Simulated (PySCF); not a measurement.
**Low-lying terms of Po⁴⁺ (polonium, charge +4)**

Ground state [Xe] 4f14 5d10 6s2, ¹S. Computed with PySCF 2.14 in x2c-TZVPall with one added diffuse shell each of s, p, d, f type (12s8p7d4f, 99 functions), with the spin-free X2C one-electron Hamiltonian (Gaussian nucleus). Vertical excitation energies in eV without spin-orbit coupling; excited terms of each kind are numbered among those the solver found. Frozen: [Xe] 4f14.

| term | leading excitation | EOM-EE-CCSD |
| --- | --- | --- |
| 1 3P° | 6s → p | 12.896 |
| 1 1P° | 6s → p | 16.319 |
| 1 1D | 6s → d | 28.439 |
| 1 3D | 6s → d | 29.508 |
| 1 3S | 6s → s | 30.416 |
| 1 1S | 6s → s | 31.013 |
| 1 3F° | 6s → f | 33.965 |
| 1 1F° | 6s → f | 34.916 |
| 2 3P° | 6s → p | 35.666 |
| 2 1P° | 6s → p | 35.685 |
| 2 3D | 6s → d | 41.880 |
| 2 1D | 6s → d | 42.035 |

Doubly excited terms such as np² are absent. The solver can miss terms.

The PySCF run behind this needed 81 s (wall time) on one thread of Arm Neoverse V2. The host was shared, so the time is rough.
